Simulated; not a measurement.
The numbers below are computed, except where a source is named.
Pu IV, 91 electrons, occupied as [Rn] 5f5.

Level of theory: Dirac Kohn-Sham, PBE, spin-unpolarised, spherical densities, finite nucleus; open shells are shared between the two j in proportion to 2j + 1; Fermi nuclear charge, rms radius 5.8948 fm (a radial shooting solver on a logarithmic mesh with Libxc functionals).

Energy parts (Ry):
| part | energy |
|---|---|
| total | -59336.4073 |
| kinetic | 73408.9690 |
| electron-nucleus | -153648.1073 |
| Hartree | 21897.3163 |
| exchange-correlation | -994.5853 |

Orbitals (lengths in bohr, moments of r in powers of bohr; <r^-3> diverges for s and p1/2; r(90%) holds 90 % of the orbital's charge):
orbital     occ.  eigenvalue (Ry)      <r>  <r^-3>  r(90%)  small-component weight
1s1/2          2        -8959.220  0.01323       -  0.0246                1.34e-01
2s1/2          2        -1688.658  0.05470       -  0.0867                3.17e-02
2p1/2          2        -1631.567  0.04413       -  0.0749                3.19e-02
2p3/2          4        -1318.407  0.05463   38220  0.0888                2.67e-02
3s1/2          2        -430.6668   0.1425       -   0.211                1.09e-02
3p1/2          2        -404.2267   0.1336       -   0.202                1.09e-02
3p3/2          4        -331.6655   0.1525    9569   0.228                9.36e-03
3d3/2          4        -289.3689   0.1313    1707   0.204                9.26e-03
3d5/2          6        -274.8193   0.1369    1297   0.211                8.88e-03
4s1/2          2        -112.5138   0.3092       -   0.443                3.99e-03
4p1/2          2        -100.4302   0.3070       -   0.445                3.90e-03
4p3/2          4        -81.30700   0.3439    2555   0.497                3.31e-03
4d3/2          4        -61.96463   0.3398   429.5   0.503                3.10e-03
4d5/2          6        -58.47012   0.3507   317.3   0.518                2.96e-03
4f5/2          6        -33.02562   0.3379   79.39   0.523                2.62e-03
4f7/2          8        -32.09786   0.3433   74.09   0.530                2.56e-03
5s1/2          2        -26.66056   0.6401       -   0.903                1.31e-03
5p1/2          2        -21.87629   0.6639       -   0.944                1.22e-03
5p3/2          4        -17.22972   0.7430   618.3    1.06                1.01e-03
5d3/2          4        -10.18473   0.8264   86.83    1.20                8.12e-04
5d5/2          6         -9.49128   0.8542   63.18    1.24                7.66e-04
5f5/2    2.14286         -2.11460    1.279   7.556    2.04                3.68e-04
5f7/2    2.85714         -2.03098    1.312   6.867    2.10                3.52e-04
6s1/2          2         -5.50288    1.403       -    1.99                3.23e-04
6p1/2          2         -4.09087    1.555       -    2.23                2.61e-04
6p3/2          4         -3.31058    1.776   99.98    2.55                2.01e-04
6d3/2          0         -1.70936    2.424   8.469    3.57                1.04e-04
6d5/2          0         -1.64264    2.513   6.080    3.69                9.71e-05
7s1/2          0         -1.65538    3.185       -    4.47                6.88e-05

The highest occupied level is 5f7/2 at -27.633 eV. For comparison, the ionisation energy in NIST's Atomic Spectra Database is 35.0 eV (semi-empirical). In exact Kohn-Sham theory the highest level is minus the ionisation energy, but local and semilocal functionals leave it too shallow, through self-interaction and a potential that decays too fast; potentials with the right tail come closer. The electron density at the nucleus is 7.244e+06 e/bohr^3. The density falls to 0.001 e/bohr^3 at r = 3.54 bohr. Summed over all electrons, <r^2> = 51.30 bohr^2, which gives a Langevin (diamagnetic) susceptibility term of -40.6 x 10^-6 cm^3/mol.

Beside tabulated values, note that spin-unpolarised runs miss the spin-polarisation part of the exchange energy of open shells.

Cost: the calculation behind this took 0.29 s (wall time) on one thread (processor not recorded).
